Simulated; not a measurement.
Isolated molecules relaxed with PBE0-D4/def2-TZVP; ΔE leaves out vibrations. CCSD(T)/CBS adds triple-zeta CCSD(T) − MP2 to the extrapolated MP2 energy (def2 sets, frozen cores). This one scheme is used for every species. DFT in def2-TZVPP. For Se outer-core shells are correlated without core-valence functions, which leaves a few kJ/mol of doubt a bond. Scalar relativity is left out up to krypton. Each species was taken in one conformer, which may not be the lowest.

Consider the ligand exchange at the Si–C bond: `O=C(O)[SiH2][SeH]` + `P[SeH]` → `P[Se][SiH2][SeH]` + `O=CO`.

```csv
level,ΔE (kcal/mol)
ωB97M-V,-18.8
B2PLYP,-18.8
PBE,-18.5
HF/def2-QZVPP,-19.2
```

Task: What does CCSD(T)/CBS give? (Estimate.)

Result: Computed: -19.9 kcal/mol. The listed levels differ from it by 1.1, 1.1, 1.4, 0.7 kcal/mol.

Largest T1 diagnostic among the species: 0.016.

The D4 term adds −1.3 kcal/mol with B3LYP and −0.7 kcal/mol with PBE0; it sums over pairs of atoms, weighted by their polarisabilities, and B3LYP, whose exchange is more repulsive, gets the larger term. From PBE to PBE0 (25 % exact exchange), in def2-TZVPP and without D4, ΔE moves by −1.2 kcal/mol.

B3LYP here is the variant with VWN-RPA as its local correlation; programs differ in this.

CCSD(T)/CBS has its own doubt, a few kJ/mol and more with outer-core shells, so smaller differences from it don't rank the levels.

Wall times of runs on species here (5 to 9 atoms): PBE0-D4/def2-TZVPP single point (4 runs), 1.6 to 19 s each on 2 to 4 threads; CCSD(T)/def2-QZVPP single point, 8 min on 2 threads. They ran on various AMD EPYC, Arm Neoverse and Intel Xeon processors (where recorded). Some hosts were shared, so the times are rough. The program was a development build.
